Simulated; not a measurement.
Reactions of C₂H₆BFO (`CCOBF`).

Gas-phase electronic energies from the program, PBE0-D4/def2-TZVP geometries. CCSD(T)/CBS is the MP2 limit (def2-TZVPP, def2-QZVPP) plus CCSD(T) − MP2 in def2-TZVPP, frozen cores. This one scheme is used for every species. DFT in def2-TZVPP. B3LYP here is the variant with VWN-RPA as its local correlation; programs differ in this. One conformer a species, not always the lowest. Close contacts that the SMILES don't draw, and that count in the energies: F···Al 2.04 Å in `[OH][AlH][S]BF`.

| reaction | B3LYP-D4 (kJ/mol) | MP2/CBS(def2) (kJ/mol) |
| --- | --- | --- |
| `CCOBF` + `CO[Si](N)(F)Cl` → `CN[Si](F)(Cl)OC` + `COBF` | 49 | 57 |
| `CCOBF` + CH₄ → `CBOCC` + H–F | 152 | 141 |
| `CCOBF` + H₂O → `CCOBO` + H–F | 16 | 12 |
| `CCOBF` + `BO` → `BOBF` + `CCO` | 35 | 33 |
| `CCOBF` + H₂S → `CCOBS` + H–F | 80 | 65 |
| `CCOBF` + `[OH][AlH][SH]` → `[OH][AlH][S]BF` + `CCO` | 74 | 58 |
| `CCOBF` → `BF` + `CC=O` | 231 | 246 |
| `CCOBF` + `CC(=O)O` → `CC(=O)OBF` + `CCO` | 43 | 43 |
| `CCOBF` + H₂ → `BOCC` + H–F | 133 | 127 |
| `CCOBF` + `CC(C)S` → `CCSC(C)C` + `OBF` | -30 | -46 |

Give the CCSD(T)/CBS values in the same order. (An estimate is asked.)

The program gave: 55, 142, 14, 32, 71, 62, 240, 41, 126, -37 kJ/mol.

Largest T1 diagnostic: 0.015, for `CC(=O)OBF`.

Wall times of runs on species here: PBE0-D4/def2-TZVP vibrational analysis (21 runs), 0.15 s to 5 min each. They ran on 2 to 4 threads of Arm Neoverse V1 or Arm Neoverse V2 (where recorded). Some shared hosts; development build.
